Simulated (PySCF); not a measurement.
Lu(OCH3)3 at several levels of theory

Computed with PySCF 2.14.0 (density fitting, no spin-orbit coupling) at the geometry relaxed with B3LYP:

```xyz
16
Lu(OCH3)3 (singlet in the valence; each metal's 4f electrons, 14 of them, lie in its core potential, out of spins and levels)
Lu    0.0000    0.0000   -0.0099
O     2.0144    0.0044   -0.0015
C     3.4015   -0.0005    0.0096
H     3.8211    0.2990   -0.9718
H     3.8106    0.7038    0.7617
H     3.8114   -1.0036    0.2446
O    -1.0110    1.7423   -0.0015
C    -1.7003    2.9461    0.0096
H    -2.1694    3.1597   -0.9718
H    -2.5148    2.9482    0.7617
H    -1.0366    3.8025    0.2446
O    -1.0034   -1.7467   -0.0015
C    -1.7012   -2.9455    0.0096
H    -1.6516   -3.4586   -0.9718
H    -1.2958   -3.6519    0.7617
H    -2.7748   -2.7990    0.2446
```

```
    level                                                              basis    state  HOMO (eV)  gap (eV)  charge on Lu1 (e)  population of f-type functions on Lu1 (polarisation alone where 4f lies in the core)  dipole about the centre of mass (D)  largest force component (eV/Å)
    B3LYP      Lu lcecp-1-SVP with ECP60, O def2-SVP, C def2-SVP, H def2-SVP  singlet      -6.73      4.89               1.09                                                                                  0.08                                 0.05                            0.01
CAM-B3LYP                                                           the same  singlet      -8.39      7.62               1.12                                                                                  0.08                                 0.05                            0.07
   r2SCAN                                                           the same  singlet      -5.76      3.95               1.14                                                                                  0.07                                 0.05                            0.06
     PBE0                                                           the same  singlet      -6.99      5.50               1.17                                                                                  0.08                                 0.05                            0.30
    B3LYP  Lu lcecp-1-TZVP with ECP60, O def2-TZVP, C def2-TZVP, H def2-TZVP  singlet      -6.88      4.98               1.61                                                                                  0.08                                 0.05                            0.60
```

In the lcecp rows the 4f levels are missing from HOMO and gap, and the state counts the valence alone.

Charges are Mulliken's, which hang on the basis. The relaxation used the grid (50, 194), these runs (75, 302) or, all-electron (x2c bases, spin-free X2C Hamiltonian), (99, 590).

**Question.** What does TPSS with Lu lcecp-1-SVP with ECP60, O def2-SVP, C def2-SVP, H def2-SVP give here?

**Answer.** state singlet, HOMO (eV) -5.55, gap (eV) 3.59, charge on Lu1 (e) 1.05, population of f-type functions on Lu1 (polarisation alone where 4f lies in the core) 0.07, dipole about the centre of mass (D) 0.05, largest force component (eV/Å) 0.26. Time: 16 s on 4 threads of Arm Neoverse V2, on a shared host, from an already converged density.

In the first row's basis the gap widens with exact exchange: 3.6 to 3.9 eV for TPSS, r2SCAN (none); 4.9 to 5.5 eV for B3LYP, PBE0 (a fixed share); 7.6 eV for CAM-B3LYP (rising or full at long range).

A frequency check found unstable modes (3, the lowest at -34 cm⁻¹), so the relaxed geometry is a saddle point, or these are noise. An lcecp potential fixes the number of 4f electrons, so in runs with it no electron can move into or out of that shell.
